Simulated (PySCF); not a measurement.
# Ionisation energy of Rn⁺ by level of theory

Rn⁺ [Xe] 4f14 5d10 6s2 6p5 (2P) → Rn²⁺ [Xe] 4f14 5d10 6s2 6p4 (3P), as a difference of total energies. Computed with PySCF 2.14 in def2-TZVP with the def2 core potential (60 electrons) (6s5p3d2f, 50 functions), with scalar relativity through the core potential. Correlated levels: valence: 5s2 5p6 5d10 frozen. The calculations carry no spin-orbit coupling.

```tsv
method	ionisation energy (eV)
UHF	18.842
BP86	19.987
TPSS	19.829
MP2 (valence)	19.510
SCS-MP2 (valence)	19.514
CCSD (valence)	19.547
CCSD(T) (valence)	19.574
```

Q: How much does correlation contribute at CCSD(T) (valence)?

A: 19.574 − (18.842) = 0.732 eV, measured against UHF.

Spin-orbit coupling is strong in these open shells (close to jj coupling). The scalar numbers leave it out and a first-order estimate fails, so it can dominate the gap to the real levels.

Errors of the correlated levels include the incompleteness of this basis and the frozen core.

For comparison: 18.99 ± 0.06 eV (theoretical estimate listed by NIST; NIST Atomic Spectra Database, ionization energies).
